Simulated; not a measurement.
Reaction (substitution at a C–F bond): `C=C(F)[SiH2]S` + HCl → `C=C(Cl)[SiH2]S` + H–F

Calculated with an electronic-structure code (gas phase, PBE0-D4/def2-TZVP geometries, no zero-point term in ΔE). CCSD(T)/CBS is the MP2 limit (def2-TZVPP, def2-QZVPP) plus CCSD(T) − MP2 in def2-TZVPP, frozen cores. This one scheme is used for every species. DFT in def2-TZVPP. B3LYP here is the variant with VWN-RPA as its local correlation; programs differ in this. HSE06 is defined as in plane-wave codes. One conformer a species, not always the lowest.

`C=C(F)[SiH2]S`:

Z-matrix (Å, degrees):
```
Si
S 1 2.133
C 1 1.874 2 112.1
H 1 1.484 2 110.4 3 -121.2
H 1 1.481 2 106.2 3 117.7
H 2 1.344 1 94.0 3 67.1
F 3 1.355 1 113.9 2 -63.0
C 3 1.323 1 126.8 2 117.3
H 8 1.084 3 121.7 1 179.6
H 8 1.082 3 119.6 1 -0.5
```

HCl:

Z-matrix (Å, degrees):
```
Cl
H 1 1.279
```

`C=C(Cl)[SiH2]S`:

Cartesian coordinates in Å:
```
C -1.765 0.069 0.208
C -0.526 0.270 0.639
Cl -0.194 0.414 2.336
Si 0.952 0.419 -0.495
S 2.416 -1.083 -0.124
H -2.612 -0.011 0.881
H -1.954 -0.020 -0.857
H 0.423 0.346 -1.881
H 1.658 1.697 -0.253
H 1.603 -2.102 -0.454
```

H–F:

Z-matrix (Å, degrees):
```
F
H 1 0.920
```

Q: Is it downhill or uphill in electronic energy at CCSD(T)/CBS, and by how much? (Estimate.)

A: The calculation gave: Downhill: ΔE = -31.5 kJ/mol.

Q: What do these levels give: PBE0-D4, B3LYP-D4, HSE06-D4, r2SCANh, RPA@PBE/def2-TZVPP, HF/def2-TZVPP? (An estimate is asked.)

A: Computed: PBE0-D4 -24.0, B3LYP-D4 -19.1, HSE06-D4 -24.2, r2SCANh -17.7, RPA@PBE/def2-TZVPP -20.5, HF/def2-TZVPP -5.7 kJ/mol.

Largest T1 diagnostic among the species: 0.012.

From BLYP to BHLYP (50 % exact exchange), in def2-TZVPP and without D4, ΔE moves by −3.7 kJ/mol. The D4 term adds −9.0 kJ/mol with B3LYP and −4.8 kJ/mol with PBE0; it sums over pairs of atoms, weighted by their polarisabilities, and B3LYP, whose exchange is more repulsive, gets the larger term. In def2-TZVPP, CCSD(T) changes the Hartree–Fock value by −19.7 kJ/mol (the triples alone add −3.6 kJ/mol) and MP2 changes it by −33.5 kJ/mol.

Wall-clock times of runs on species here (2 to 10 atoms): PBE0-D4/def2-TZVPP single point (4 runs), 0.15 to 3.8 s each on 2 to 4 threads; CCSD(T)/def2-QZVPP single point (2 runs), 0.75 to 0.95 s each on 2 threads; B3LYP-D4/def2-TZVPP single point (4 runs), 0.25 to 6 s each on 2 to 4 threads; MP2/def2-QZVPP single point (2 runs), 7 to 27 s each on 4 threads; CCSD(T)/def2-TZVPP single point (4 runs), 0.25 s to 2.4 min each on 2 to 4 threads; PBE0-D4/def2-TZVP vibrational analysis (4 runs), 1.2 s to 3.1 min each on 2 to 4 threads. They ran on AMD EPYC 7R43 or AMD EPYC 9R45 (where recorded). Some hosts were shared, and the program was a development build.
